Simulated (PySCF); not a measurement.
Predicted microwave data (PySCF 2.14.0, PBE0-D3(BJ)/def2-SVP geometry optimisation, gas phase) for one isomer of C8H12:

```
Rotational constants : A = 2089, B = 1503, C = 965.0 MHz
Dipole components    : |μa| = 0.14 D, |μb| = 0.32 D, |μc| = 0.00 D
Inertial defect      : -54.54 u·Å²
κ                    : -0.04
```

Question: Which candidate fits, each taken in the one conformer that was computed?
A. `CC1=CC=CC1(C)C` (1,5,5-trimethylcyclopentadiene)
B. `[C@H]12C(=C[C@@H](C2)CC1)C`
C. `[CH3:1][C:2]#[C:3][CH2:4][CH:5]1[CH2:6][CH2:7][CH2:8]1` with C3–C4–C5–C6 66°, C4–C5–C6–C7 141°, C5–C6–C7–C8 -19°, C6–C7–C8–C5 19°, C4–C5–C8–C7 -142°
D. `[CH2:1]=[C:2]([CH3:3])/[CH:4]=[CH:5]\[C:6](=[CH2:7])[CH3:8]` with C1–C2–C4–C5 -138°, C4–C5–C6–C7 -140°
E. `[CH2:1]=[C:2]=[CH:3][C@@H:4]([CH:5]=[CH2:6])[CH2:7][CH3:8]` with C2–C3–C4–C5 118°, C3–C4–C5–C6 -118°, C3–C4–C7–C8 63°

Answer: E. It is C=C=C[C@@H](C=C)CC, an asymmetric top, point group C1. The candidates at the same level (rigid rotor, commonest isotopes):

| SMILES | A (MHz) | B (MHz) | C (MHz) | μa (D) | μb (D) | μc (D) | Δ (u·Å²) | point group | rotor |
| --- | --- | --- | --- | --- | --- | --- | --- | --- | --- |
| CC1=CC=CC1(C)C | 2456 | 2347 | 1634 | 0.68 | 0.04 | 0.00 | -111.92 | Cs | asymmetric top |
| C=C(C)/C=C\C(=C)C | 3557 | 1261 | 1192 | 0.00 | 0.16 | 0.01 | -118.85 | – | near-prolate asymmetric top |
| CC1=C[C@@H]2CC[C@H]1C2 | 3559 | 1975 | 1816 | 0.13 | 0.35 | 0.09 | -119.63 | C1 | asymmetric top |
| C=C=C[C@@H](C=C)CC | 2089 | 1503 | 965.0 | 0.14 | 0.32 | 0.00 | -54.54 | C1 | asymmetric top |
| CC#CCC1CCC1 | 5827 | 862.4 | 784.7 | 0.08 | 0.16 | 0.09 | -28.69 | C1 | near-prolate asymmetric top |

`CC1=C[C@@H]2CC[C@H]1C2` has C 88 % too high; `C=C(C)/C=C\C(=C)C` has A 70 % too high; `CC#CCC1CCC1` has A 179 % too high; `CC1=CC=CC1(C)C` has C 69 % too high. No structure here is proved a minimum.

Timing: 5 timed runs behind this (PBE0-D3(BJ)/def2-SVP geometry optimisation; inputs of 20 atoms) took 85 s to 3.2 min of wall time each (median 2.8 min), on one thread of Intel Xeon at 2.8 GHz (where recorded). Some hosts were shared with other jobs, which can slow a run.
